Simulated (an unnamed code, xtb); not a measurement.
## C2H3ClF2Si: which of two isomers lies lower

Structure I is `F[SiH](F)/C=C/Cl`, a singlet and structure II is `C=C[Si](F)(F)Cl`, a singlet. Both are isolated molecules in the gas phase, relaxed with B3LYP/6-31G*; the shapes shown needn't be the lowest conformers.

I (Å):

```xyz
9

C    -0.7346    1.8721    1.5113
C    -1.1833    2.9973    0.9491
Cl   -0.1991    4.4140    0.6757
F    -3.3171    0.8787    1.1482
F    -2.0734    0.1079    3.2891
Si   -1.8840    0.4406    1.7299
H    -1.4465   -0.7993    1.0572
H     0.3056    1.8108    1.8276
H    -2.2036    3.1384    0.6088
```

II (Å):

```xyz
9

C    -1.1124   -0.9412    2.8976
C    -1.0076   -0.0977    1.8620
Cl   -2.6753    2.4866    0.8677
F     0.1329    2.5200    1.7733
F    -1.6043    2.0273    3.6069
Si   -1.2145    1.7151    2.0865
H    -1.3271   -0.5918    3.9048
H    -0.9899   -2.0163    2.7809
H    -0.7950   -0.4923    0.8687
```

Task: Estimate which is lower in electronic energy at CCSD(T)/def2-SVP + ΔMP2/def2-TZVPP, and by roughly how much.

Result: The CCSD(T)/def2-SVP + ΔMP2/def2-TZVPP calculation puts structure II lower, by 1.602 eV.

How the difference moves with the method:

| level | geometry | E(II) − E(I) (eV) | departure from the last row (eV) | job, with rough time for the two |
| --- | --- | --- | --- | --- |
| GFN2-xTB | GFN2-xTB | −0.582 | +1.020 | optimisation |
| HF/STO-3G | GFN2-xTB | −1.617 | −0.014 | single point, 0.26 s |
| r2SCAN-D4/def2-SVP | GFN2-xTB | −1.531 | +0.072 | single point, 1.9 s |
| B3LYP/6-31G* | B3LYP/6-31G* | −1.534 | +0.068 | optimisation, 27 s |
| HF/def2-SVP | B3LYP/6-31G* | −1.721 | −0.119 | part of the CCSD(T) run |
| MP2/def2-SVP | B3LYP/6-31G* | −1.592 | +0.010 | part of the CCSD(T) run |
| CCSD(T)/def2-SVP | B3LYP/6-31G* | −1.569 | +0.033 | single point |
| CCSD(T)/def2-SVP + ΔMP2/def2-TZVPP | B3LYP/6-31G* | −1.602 |  | single point, 20 s |

As drawn, II has 1 Cl–Si, 1 C–H in place of 1 C–Cl, 1 Si–H.

The levels shown agree on the order. The largest departure from CCSD(T)/def2-SVP + ΔMP2/def2-TZVPP is that of GFN2-xTB, 1.020 eV. The last row adds to CCSD(T) the change of the MP2 difference between the two basis sets, here −0.033 eV.

With harmonic frequencies from B3LYP/6-31G* (ideal gas, rigid rotor, one conformer each, 298.15 K, 1 atm): the zero-point term adds +0.057 eV; ΔH is −1.541 and ΔG −1.536 eV.

The correlated steps freeze 14 core orbitals. Run with the unnamed code, xtb 6.7.1; the last row on 2 threads of Intel(R) Xeon(R) 6975P-C (Granite Rapids) on a shared host.
